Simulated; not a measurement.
Question: Isoelectronic series with 15 electrons, all held in the configuration [Ne] 3s2 3p3, which need not be the ground one along the series. Method: Dirac Kohn-Sham, PBE, spin-unpolarised, spherical densities, finite nucleus; open shells fill j = l - 1/2 first; Fermi nuclear charge, rms radius of each element as measured or else 0.836 A^(1/3) + 0.57 fm; computed with a radial shooting solver on a logarithmic mesh with Libxc functionals. Total energies (hartree) and mean radii <r> (bohr):

ion,E (hartree),3p3/2,3p1/2,3s1/2
Mn10+,-1119.26351,0.7612,0.7560,0.7547
As18+,-2081.99525,0.5067,0.5009,0.5139
Nb26+,-3357.73126,0.3802,0.3735,0.3884
In34+,-4960.02436,0.3040,0.2963,0.3107
La42+,-6907.1488,0.2529,0.2440,0.2574
Tb50+,-9223.3583,0.2161,0.2060,0.2184
Ta58+,-11940.7483,0.1883,0.1769,0.1883
Ac74+,-18767.1714,0.1489,0.1346,0.1443
Bk82+,-23016.8679,0.1343,0.1183,0.1275
Db90+,-27969.8936,0.1221,0.1041,0.1128

Estimate the row of Tl66+.

Answer: E (hartree) -15102.5326; 3p3/2 0.1665; 3p1/2 0.1537; 3s1/2 0.1642.

Cost: 11 timed runs behind this needed 0.05 to 0.06 s of wall time each (median 0.06 s), on one thread (processor not recorded).
